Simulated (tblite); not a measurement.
Compound: C5H13PSi.
SMILES with atom numbers: `[CH3:1][C@@H:2]1[CH2:3][P:4]([CH3:5])[C@@H:6]1[SiH3:7]` (hydrogens: H8, H9, H10 on C1; H11 on C2; H12, H13 on C3; H14, H15, H16 on C5; H17 on C6; H18, H19, H20 on Si7)

Computed with GFN2-xTB (tblite), gas phase: Langevin dynamics at 400 K from the optimised GFN2-xTB geometry, time step 0.5 fs, friction 0.01 fs⁻¹, 2000 steps.

Start geometry:
```
atom  x, y, z in Å
C1     -2.040   -0.393   -0.726
C2     -0.550   -0.581   -0.497
C3     -0.161   -1.072    0.904
P4      1.353    0.031    0.955
C5      2.542   -1.057    0.030
C6      0.330    0.684   -0.486
Si7    -0.482    2.328    0.019
H8     -2.465    0.270    0.024
H9     -2.224    0.034   -1.710
H10    -2.551   -1.353   -0.667
H11    -0.180   -1.281   -1.254
H12    -0.880   -0.751    1.659
H13     0.014   -2.142    1.014
H14     2.965   -1.780    0.728
H15     3.352   -0.434   -0.349
H16     2.070   -1.583   -0.796
H17     0.910    0.827   -1.401
H18    -1.166    2.195    1.307
H19    -1.435    2.756   -1.009
H20     0.592    3.314    0.144
```

The statistics below take the 31 frames saved every 25 fs from 250 to 1000 fs; their kinetic temperature (all 3N coordinates) averages 393 K.

Task: Give the mean, spread and extremes of the bond lengths.

Result: 
| bond | start (Å) | mean (Å) | standard deviation (Å) | shortest (Å) | longest (Å) |
| --- | --- | --- | --- | --- | --- |
| C1–C2 | 1.519 | 1.531 | 0.037 | 1.457 | 1.634 |
| C2–C3 | 1.535 | 1.542 | 0.036 | 1.473 | 1.617 |
| C3–P4 | 1.874 | 1.887 | 0.063 | 1.787 | 2.038 |
| P4–C5 | 1.858 | 1.866 | 0.051 | 1.744 | 1.969 |
| P4–C6 | 1.884 | 1.893 | 0.049 | 1.773 | 2.006 |
| C6–Si7 | 1.901 | 1.909 | 0.046 | 1.828 | 2.036 |
| C2–C6 | 1.542 | 1.553 | 0.034 | 1.492 | 1.638 |
| C1–H8 | 1.088 | 1.091 | 0.016 | 1.063 | 1.121 |
| C1–H9 | 1.088 | 1.093 | 0.025 | 1.049 | 1.145 |
| C1–H10 | 1.089 | 1.090 | 0.038 | 1.005 | 1.197 |
| C2–H11 | 1.095 | 1.118 | 0.053 | 1.031 | 1.274 |
| C3–H12 | 1.091 | 1.096 | 0.034 | 1.029 | 1.162 |
| C3–H13 | 1.090 | 1.100 | 0.033 | 1.042 | 1.181 |
| C5–H14 | 1.089 | 1.093 | 0.024 | 1.048 | 1.151 |
| C5–H15 | 1.089 | 1.091 | 0.024 | 1.045 | 1.142 |
| C5–H16 | 1.088 | 1.091 | 0.028 | 1.031 | 1.148 |
| C6–H17 | 1.093 | 1.090 | 0.030 | 1.015 | 1.146 |
| Si7–H18 | 1.464 | 1.472 | 0.042 | 1.379 | 1.560 |
| Si7–H19 | 1.466 | 1.478 | 0.048 | 1.390 | 1.579 |
| Si7–H20 | 1.464 | 1.478 | 0.058 | 1.381 | 1.610 |

Task: Give the same statistics for bond angles, one of each kind among heavy atoms.

Result: 
```csv
angle,start (°),mean (°),standard deviation (°),smallest (°),largest (°)
C1–C2–C3,115.2,115.2,4.5,105.9,123.5
C1–C2–C6,117.4,117.7,4.2,109.3,125.5
C3–C2–C6,96.4,96.5,2.8,91.7,102.1
C2–C3–P4,92.4,92.7,3.0,88.4,99.4
C3–P4–C5,99.2,100.0,4.7,90.8,110.4
C3–P4–C6,75.2,75.3,2.0,71.9,80.1
C5–P4–C6,99.8,100.4,4.7,89.7,109.9
P4–C6–Si7,109.2,108.9,3.8,101.4,116.2
C2–C6–P4,91.8,92.1,2.0,87.0,96.8
C2–C6–Si7,117.9,119.7,4.6,109.3,129.3
```

Task: How far does each atom move about its mean position (frames aligned on the start, all atoms weighted alike), and what rms force does it feel?

Result: 
| atom | rms displacement (Å) | rms force (eV/Å) |
| --- | --- | --- |
| C1 | 0.15 | 2.08 |
| C2 | 0.10 | 1.98 |
| C3 | 0.15 | 1.99 |
| P4 | 0.15 | 1.70 |
| C5 | 0.13 | 1.66 |
| C6 | 0.12 | 1.74 |
| Si7 | 0.14 | 1.67 |
| H8 | 0.37 | 0.74 |
| H9 | 0.41 | 0.89 |
| H10 | 0.32 | 1.30 |
| H11 | 0.18 | 1.44 |
| H12 | 0.27 | 1.17 |
| H13 | 0.26 | 1.11 |
| H14 | 0.47 | 0.82 |
| H15 | 0.46 | 0.92 |
| H16 | 0.42 | 0.97 |
| H17 | 0.20 | 1.10 |
| H18 | 0.42 | 0.76 |
| H19 | 0.46 | 0.89 |
| H20 | 0.41 | 1.01 |

The displacements run from 0.10 to 0.47 Å, the largest at H14.

Task: How widely does the potential energy scatter, against a harmonic estimate?

Result: Mean 0.89 eV above the start, standard deviation 0.172 eV, range 0.62 to 1.26 eV. For 54 classical harmonic modes at 400 K the canonical values are 54kT/2 = 0.93 eV and kT·√(54/2) = 0.179 eV.

The run is classical and short, so these are rough statistics of one trajectory.

What follows is the cost of the whole dynamics run. Time: 15 s; peak memory 0.19 GiB. Hardware: one thread, Arm Neoverse V2 (aarch64), on a shared host.
